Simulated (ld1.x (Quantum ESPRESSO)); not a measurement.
## Eu (Z = 63): PAW pseudisation with PBEsol, scalar-relativistic reference atom.

```json
{"Element": "europium (Eu)", "Generator": "ld1.x (Quantum ESPRESSO) 7.5", "Type": "PAW", "Functional": "PBEsol", "Relativity": "scalar-relativistic", "Frozen core": "[Kr] 4d10", "Valence charge": "17", "Reference configuration": "4f7 5s2 5p6 5d0 6s2 6p0", "Partial waves": "5s (bound): rcut 1.80, rcutus 2.40 bohr; 6s (bound): rcut 1.80, rcutus 2.40 bohr; 5p (bound): rcut 2.75, rcutus 3.40 bohr; 6p (bound, empty): rcut 2.75, rcutus 3.40 bohr; 5d (bound, empty): rcut 3.10, rcutus 3.95 bohr; 5d channel at 0.85 Ry: rcut 3.10, rcutus 3.95 bohr; 4f (bound): rcut 0.70, rcutus 0.85 bohr; 4f channel at 0.15 Ry: rcut 0.70, rcutus 0.85 bohr", "Local potential": "all-electron potential smoothed inside 1.95 bohr (lloc = -1)", "Core correction": "Bessel-smoothed model core inside 0.50 bohr", "Augmentation charge": "BESSEL, radius 0.80 bohr"}
```

All-electron outer shells of the reference configuration (PBEsol, scalar-relativistic, ld1.x):

```tsv
shell	level (eV)	outermost node (bohr)	outermost maximum (bohr)
4p	-258.03	0.30	0.55
4d	-134.71	0.27	0.57
5s	-44.70	0.67	1.23
5p	-23.79	0.72	1.41
6s	-3.64	1.67	3.60
4f	-2.76	–	0.60
5d	-1.57	0.82	2.16
6p	-1.18	2.02	4.86
```

**Question.** Is the overlap operator S = 1 + Σ q|β⟩⟨β| positive definite (Bessel basis up to 400 Ry)?

**Answer.** No: its lowest eigenvalue is -0.806, in the p channel, so the generalised eigenproblem breaks down once the basis is large enough.

Its largest configuration-test error is +31 meV (4f7 5s2 5p6 5d0 6s0 6p0). Test run stopped at test 3 of 7 (negative rho).

The ghost test of this file was not conclusive. Its overlap operator is not positive definite in a basis up to 400 Ry (lowest eigenvalue p -0.81), so the file is unfit for use: the generalised eigenproblem breaks down once the basis is large enough, and its test numbers describe a broken file.

Timing: the calculation behind this took 2.4 s (wall time) on one thread (processor not recorded).
